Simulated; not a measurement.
Total energies of NbCpO(NMe2)2 (C₉H₁₇N₂NbO) from the program at PBE-D4/def2-SVP, gas phase (1 Eh = 27.2114 eV = 2625.5 kJ/mol). The reference geometry is relaxed at r2SCAN-D4/def2-SVP.

```
                state   geometry  energy (Eh)
     charge 0 singlet  reference   -594.00408
     charge 1 doublet  reference   -593.75374
    charge -1 doublet  reference   -593.96985
free Nb atom (sextet)          –    -56.82335
free C atom (triplet)          –    -37.75124
free H atom (doublet)          –     -0.49863
free O atom (triplet)          –    -74.91467
free N atom (quartet)          –    -54.46658
```

In the def2 sets Nb takes a core potential; there is no spin–orbit coupling.

Task: Work out the vertical ionisation energy to the doublet.

Result: E(charge 1 doublet) − E(charge 0 singlet) = -593.75374 − (-594.00408) = 0.25034 Eh = 6.81 eV. For comparison, −ε of the highest occupied level is 4.48 eV at this level, 2.33 eV less.

Task: Work out the vertical electron affinity, to the doublet.

Result: E(charge 0 singlet) − E(charge -1 doublet) = -594.00408 − (-593.96985) = -0.03423 Eh = -0.93 eV; negative, so the extra electron isn't bound. The basis lacks diffuse functions, which makes affinities too small.

Task: Give the fundamental gap IE − EA, the Mulliken electronegativity (IE + EA)/2 and the hardness (IE − EA)/2.

Result: From the values in Eh: IE − EA = 0.25034 − (-0.03423) = 0.28457 Eh = 7.74 eV; (IE + EA)/2 = 2.94 eV; (IE − EA)/2 = 3.87 eV. The HOMO–LUMO gap of the same run is 3.15 eV, 4.59 eV smaller than the fundamental gap.

Task: What is the binding energy per atom against free atoms?

Result: Atoms: 1 × (-56.82335) + 9 × (-37.75124) + 17 × (-0.49863) + 1 × (-74.91467) + 2 × (-54.46658) = -588.90905 Eh. Binding: -588.90905 − (-594.00408) = 5.09503 Eh = 138.64 eV, or 4.62 eV for each of 30 atoms (no zero-point energy, no counterpoise term).

At PBE-D4/def2-SVP the highest occupied level of the charge -1 doublet lies above zero (up to 3.23 eV). By energy differences it is unbound by 0.93 eV (vertical, to the charge 0 singlet, at PBE-D4/def2-SVP) and held by the finite basis.

Time and hardware: 3 timed runs behind this (PBE-D4/def2-SVP single point; inputs of 30 atoms) took 7.5 to 19 s of wall time each, on 4 threads of Arm Neoverse V2. Launch command: `dft run in.yaml --threads 4 --pin off --events-out ev --progress --plain --max-ram 6963MiB`. The hosts were shared, and the program was a development build.
